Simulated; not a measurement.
Abridged output of a molecular run:

```
Functional definition: HF
1123 factors; integrals over basis functions are off by at most 1.3e-3 eV
mean field evaluation 1: about -66992.7562 eV, gradient 4.3e1 eV
mean field evaluation 2: about -66992.8379 eV, gradient 4.3e1 eV
mean field evaluation 4: about -66996.9376 eV, gradient 4.0e0 eV
mean field evaluation 8: about -66996.9962 eV, gradient 1.4e-1 eV
mean field evaluation 16: about -66996.8957 eV, gradient 1.1e0 eV
mean field -66996.99630389 eV, -2462.0942019726 hartree, gradient 4.5e-6 eV, S^2 0.000000; 0 other end points of the search recorded, 0 dependent functions left out
13 core orbitals not correlated: weight in the atoms' cores, before any rotation towards them, 1.000 or more for the frozen orbitals, at most 0.000 for the correlated occupied ones
reference -66996.99630389 eV, -2462.0942019726 hartree; 20, 20 occupied and 80, 80 virtual orbitals, 1123 factors
second order -23.89476578 eV of doubles, -0.00000000 eV of singles
cycle   1  -23.87805269 eV  change    1.7e-2 eV  update   1.2e-1
cycle   2  -24.51628677 eV  change   -6.4e-1 eV  update   3.7e-2
cycle   3  -24.68142200 eV  change   -1.7e-1 eV  update   2.1e-2
cycle   4  -24.67046267 eV  change    1.1e-2 eV  update   5.6e-3
cycle   5  -24.67006288 eV  change    4.0e-4 eV  update   2.9e-3
cycle   6  -24.67114967 eV  change   -1.1e-3 eV  update   8.9e-4
cycle   7  -24.67051659 eV  change    6.3e-4 eV  update   3.6e-4
cycle   8  -24.67035479 eV  change    1.6e-4 eV  update   1.1e-4
cycle   9  -24.67038261 eV  change   -2.8e-5 eV  update   4.6e-5
perturbative correction -0.73664702 eV, -0.0270712785 hartree
Total energy: -67022.40333352 eV, -2463.0278930900 hartree
```

Its atoms:

```xyz
10

O    -0.011   -1.967   -0.728
As   -1.211   -0.673   -0.411
C     0.098    0.778   -0.629
C     0.292    0.707    0.890
O    -0.769   -0.179    1.272
H    -0.449   -2.823   -0.741
H     0.956    0.507   -1.241
H    -0.347    1.707   -0.984
H     0.179    1.665    1.405
H     1.261    0.278    1.165
```

Task: Which basis set was used?
A. def2-TZVPPD
B. cc-pV(Q+d)Z
C. def2-SVP
D. def2-TZVPP

Result: C. It gives 113 functions.

Task: Write the keys of the input that set method, charge and spin (a neutral closed shell needs none for the last two).

Result: 
```yaml
correlation: {method: ccsd_t}
```

Wall times of runs on this molecule (10 atoms): CCSD(T)/def2-SVP single point, 11 s; CCSD(T)/def2-TZVPP single point, 4 min. They ran on 4 threads of AMD EPYC 7R43. The hosts were shared, and the program was a development build.
